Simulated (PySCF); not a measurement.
SMILES [CH2]O[Si](C=C)(OC)OC, doublet (GFN2-xTB optimised geometry):

```
20

C     -1.689    -2.240     1.805
O     -1.626    -0.989     1.325
Si    -0.953    -0.318     0.000
C     -1.653     1.431     0.000
C     -2.203     2.049     1.034
O     -1.355    -1.234    -1.273
C     -0.856    -1.183    -2.583
O      0.685    -0.318     0.000
C      1.552     0.277     0.928
H     -2.349    -2.382     2.640
H     -1.338    -3.061     1.211
H     -1.571     1.979    -0.932
H     -2.573     3.061     0.975
H     -2.315     1.554     1.984
H     -1.137    -2.111    -3.080
H      0.230    -1.080    -2.579
H     -1.293    -0.338    -3.120
H      2.573     0.064     0.609
H      1.389    -0.134     1.927
H      1.398     1.357     0.963
```

Method: unrestricted PBE0/def2-SVP in PySCF.

Q: What are the frontier orbital energies (α orbitals alone; a β orbital can be the lowest empty one) and the dipole moment?

A: HOMO-2 -8.06 eV, HOMO-1 -7.84 eV, HOMO -5.04 eV, LUMO -0.14 eV, LUMO+1 1.91 eV; dipole moment 1.45 D.

On the same geometry unrestricted PBE/def2-SVP run with PySCF gives HOMO-2 -6.52 eV, HOMO-1 -6.39 eV, HOMO -3.55 eV, LUMO -1.15 eV, LUMO+1 0.99 eV; dipole moment 1.42 D.

Meta-Löwdin charges at PBE0/def2-SVP: C1 -0.09, O2 -0.53, Si3 1.39, C4 -0.37, C5 -0.18, O6 -0.60, C7 -0.07, O8 -0.61, C9 -0.07, H10 0.11, H11 0.10, H12 0.11, H13 0.11, H14 0.11, H15 0.11, H16 0.10, H17 0.09, H18 0.11, H19 0.10, H20 0.09.
